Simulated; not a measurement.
The gradient vanishes at this geometry of C2H5NSi, reached from a start meant as C2H5NSi.

```xyz
9

C     -1.1948     0.3320    -0.0429
Si     0.3740    -0.6583    -0.0433
C      2.6065     1.2273     0.2934
N      1.7210     0.4545     0.1573
H     -1.3076     0.8747     0.8966
H     -2.0588    -0.3245    -0.1657
H     -1.1946     1.0545    -0.8601
H      0.6044    -1.3571    -1.3188
H      0.4499    -1.6030     1.0836
```
Charge 0, spin multiplicity 1.

Task: Minimum or saddle, according to frozen-core MP2/def2-TZVP, restricted as run?

Result: Minimum. Vibrational wavenumbers (cm⁻¹): 129, 154, 200, 287, 504, 635 (the lowest ones). Another start of this set ends 6.81 kcal/mol lower at this level (the intended structure, SMILES C[SiH2]C#N; Cs).
